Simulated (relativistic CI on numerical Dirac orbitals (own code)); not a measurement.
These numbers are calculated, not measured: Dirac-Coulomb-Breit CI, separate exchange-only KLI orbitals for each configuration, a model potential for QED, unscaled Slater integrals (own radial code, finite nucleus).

Configurations in the expansion (outside the closed core 1s2): 2s2.2p4, 2s.2p5, 2p6, 2s2.2p3.3s, 2p5.3s, 2s2.2p3.3p, 2p5.3p, 2s2.2p3.3d, 2p5.3d, 2s.2p4.3s, 2s.2p4.3p, 2s.2p4.3d, 2s2.2p3.4s, 2s2.2p3.4p, 2s2.2p3.4d, 2s2.2p3.4f, 2s2.2p2.3s2, 2s2.2p2.3s.3p, 2s2.2p3.5s, 2s2.2p2.3s.3d, 2s.2p4.4s, 2s2.2p3.5p, 2s2.2p2.3p2, 2s2.2p3.5d, 2s2.2p3.5f, 2s2.2p3.5g, 2s.2p4.4p, 2s2.2p2.3p.3d, 2s.2p4.4d, 2s.2p4.4f, 2s.2p3.3s2, 2s2.2p2.3d2, 2s.2p3.3s.3p, 2s.2p3.3s.3d, 2s.2p3.3p2, 2s.2p3.3p.3d. Levels of other configurations are missing.

At this charge energies of transitions that change n are usually good to better than 1 %, and those within a shell (Δn = 0) to a few per cent.

Outline of the computed level scheme of At LXXVIII. Lowest level of each configuration: 2s2.2p4 3P_2 at 0.0 eV; 2s.2p5 3P°_2 at 3198.1 eV; 2p6 1S_0 at 6545.6 eV; 2s2.2p3.3s 3P°_2 at 11405.1 eV; 2s2.2p3.3p 3P_1 at 11559.2 eV; 2s2.2p3.3d 3D°_2 at 12473.3 eV; 2s.2p4.3s 5P_3 at 14516.7 eV; 2s.2p4.3p 5P°_2 at 14679.8 eV.

Some strong electric-dipole decays among the lowest 45 levels: 2s2.2p3.3d 3D°_3 → 2s2.2p4 3P_2 (4.2e+15 s⁻¹); 2s2.2p3.3d 3D°_1 → 2s2.2p4 1S_0 (2.6e+15 s⁻¹); 2s2.2p3.3d 3D°_2 → 2s2.2p4 3P_2 (1.8e+15 s⁻¹); 2s.2p4.3p 3D°_3 → 2s2.2p4 3P_2 (9.3e+14 s⁻¹); 2s2.2p3.3d 3D°_1 → 2s2.2p4 3P_2 (4.8e+14 s⁻¹); 2s.2p4.3s 3P_2 → 2s.2p5 3P°_2 (4.3e+14 s⁻¹); 2s2.2p3.3s 1D°_2 → 2s2.2p4 1D_2 (4.2e+14 s⁻¹); 2s2.2p3.3s 3S°_1 → 2s2.2p4 3P_1 (4.0e+14 s⁻¹).

LS names give the leading component of a level, which can be under half, so a name can repeat, a term be missing and a line seem to break the LS rules.

The calculation behind this took 4.8 s (wall time) on one thread (processor not recorded).
